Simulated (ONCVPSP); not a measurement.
## Cutoff test, technetium (Tc), ONCV

- Element: technetium
- Generator: ONCVPSP 4.0.1
- Type: optimised norm-conserving Vanderbilt (ONCV)
- Functional: revPBE
- Relativity: fully relativistic
- Frozen core: [Ar] 3d10 4s2
- Valence charge: 13
- Reference configuration: 4p6 4d5 5s2
- Partial waves: 5s: rc 2.65 bohr, ncon 4, nbas 9, qcut 2.5 1/bohr, 2 projectors, debl 0.8 Ha; 4p: rc 1.80 bohr, ncon 4, nbas 7, qcut 8.3 1/bohr, 2 projectors, debl 1.9 Ha; 4d: rc 1.75 bohr, ncon 4, nbas 9, qcut 9 1/bohr, local
- Local potential: the d channel
- Core correction: Teter function, fcfact 3, rcfact 1.1

Open shells are filled in proportion to 2j + 1.

Problem. For each optimised wave give the share of its norm inside rc, the residual kinetic energy above qcut (Ha) and the cutoffs (Ha) for errors of 10, 1, 0.1 and 0.01 mHa per electron.

Solution.

| wave | norm inside rc | residual KE | 10 mHa | 1 mHa | 0.1 mHa | 0.01 mHa |
| --- | --- | --- | --- | --- | --- | --- |
| 5s | 0.326 | 6.6e-04 | 1.8 | 2.9 | 11.1 | 30.9 |
| s projector 2 | 0.259 | 3.6e-03 | 2.7 | 4.7 | 28.5 | 44.1 |
| 4p j=3/2 | 0.915 | 8.5e-08 | 10.1 | 12.9 | 19.1 | 25.9 |
| p projector 2 j=3/2 | 0.099 | 2.7e-07 | 8.9 | 11.9 | 22.1 | 28.2 |
| 4p j=1/2 | 0.926 | 7.1e-08 | 10.8 | 13.8 | 16.3 | 24.1 |
| p projector 2 j=1/2 | 0.102 | 2.7e-07 | 9.5 | 12.6 | 20.4 | 27.7 |
| 4d j=5/2 | 0.597 | 3.2e-08 | 17.1 | 23.0 | 28.2 | 32.4 |
| 4d j=3/2 | 0.608 | 3.7e-08 | 17.4 | 23.2 | 28.2 | 32.6 |

The occupied waves need 23 Ha and 28 Ha for 1 and 0.1 mHa. Note: ghosts flagged at negative energy: s at -72.5 eV; no localised positive-energy state flagged. A true bound ghost makes a file unfit for plane-wave use.

Time and hardware: the ONCVPSP run behind this took 5 s on one thread (processor not recorded).
